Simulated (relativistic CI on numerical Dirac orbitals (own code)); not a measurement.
Level scheme of Rn LXXXVI

These numbers are calculated, not measured: Dirac equation for one electron, model QED (radiative potential, 1s self-energy scaled to tabulated hydrogen-like ionisation energies) (own radial code, finite nucleus).

Configuration list: 1s, 2s, 2p, 3s, 3p, 3d, 4s, 4p, 4d, 4f, 5s, 5p, 5d, 5f, 5g, 6s, 6p, 6d. Levels of other configurations are missing.

The lowest level is 1s 2S_1/2, with 100 % of that term; Hund's rules for 1s give 2S with J = 1/2, in agreement.

| No. | Configuration | Term | J | E (10³ cm⁻¹) | % | Landé g | Lifetime (s) |
| --- | --- | --- | --- | --- | --- | --- | --- |
| 1 | 1s | 2S | 1/2 | 0 | 100 | 1.708 |  |
| 2 | 2p | 2P° | 1/2 | 675346 | 100 | 0.590 | 2.79e-17 |
| 3 | 2s | 2S | 1/2 | 675747 | 100 | 1.926 |  |
| 4 | 2p | 2P° | 3/2 | 702039 | 100 | 1.280 | 3.25e-17 |
| 5 | 3p | 2P° | 1/2 | 808886 | 100 | 0.633 | 1.01e-16 |
| 6 | 3s | 2S | 1/2 | 809005 | 100 | 1.969 | 1.32e-15 |
| 7 | 3d | 2D | 3/2 | 816828 | 100 | 0.775 | 2.33e-16 |
| 8 | 3p | 2P° | 3/2 | 816847 | 100 | 1.310 | 1.03e-16 |
| 9 | 3d | 2D | 5/2 | 818950 | 100 | 1.178 | 2.72e-16 |
| 10 | 4p | 2P° | 1/2 | 854446 | 100 | 0.648 | 2.45e-16 |
| 11 | 4s | 2S | 1/2 | 854496 | 100 | 1.984 | 2.05e-15 |
| 12 | 4d | 2D | 3/2 | 857762 | 100 | 0.786 | 5.27e-16 |
| 13 | 4p | 2P° | 3/2 | 857769 | 100 | 1.321 | 2.37e-16 |
| 14 | 4f | 2F° | 5/2 | 858662 | 100 | 0.844 | 1.23e-15 |
| 15 | 4d | 2D | 5/2 | 858665 | 100 | 1.188 | 6.20e-16 |
| 16 | 4f | 2F° | 7/2 | 859093 | 100 | 1.131 | 1.29e-15 |
| 17 | 5p | 2P° | 1/2 | 875048 | 100 | 0.655 | 4.84e-16 |
| 18 | 5s | 2S | 1/2 | 875073 | 100 | 1.991 | 3.34e-15 |
| 19 | 5d | 2D | 3/2 | 876728 | 100 | 0.791 | 1.00e-15 |
| 20 | 5p | 2P° | 3/2 | 876732 | 100 | 1.325 | 4.56e-16 |
| 21 | 5f | 2F° | 5/2 | 877189 | 100 | 0.849 | 2.34e-15 |
| 22 | 5d | 2D | 5/2 | 877191 | 100 | 1.192 | 1.18e-15 |
| 23 | 5g | 2G | 7/2 | 877410 | 100 | 0.881 | 4.12e-15 |
| 24 | 5f | 2F° | 7/2 | 877411 | 100 | 1.135 | 2.46e-15 |
| 25 | 5g | 2G | 9/2 | 877541 | 100 | 1.103 | 4.21e-15 |
| 26 | 6p | 2P° | 1/2 | 886044 | 100 | 0.658 | 8.44e-16 |
| 27 | 6s | 2S | 1/2 | 886058 | 100 | 1.994 | 5.25e-15 |
| 28 | 6d | 2D | 3/2 | 887007 | 100 | 0.794 | 1.70e-15 |
| 29 | 6p | 2P° | 3/2 | 887009 | 100 | 1.328 | 7.83e-16 |
| 30 | 6d | 2D | 5/2 | 887274 | 100 | 1.195 | 2.01e-15 |

Energies count from the lowest computed level; ° marks odd parity; lifetimes are radiative, by E1, M1, E2, M2 decay to levels of this space only; some are left blank where a channel outside the calculation adds to the decay or the decay crosses a small, uncertain gap.

Cost: a run of the calculation behind this needed 2 s on one thread (processor not recorded).
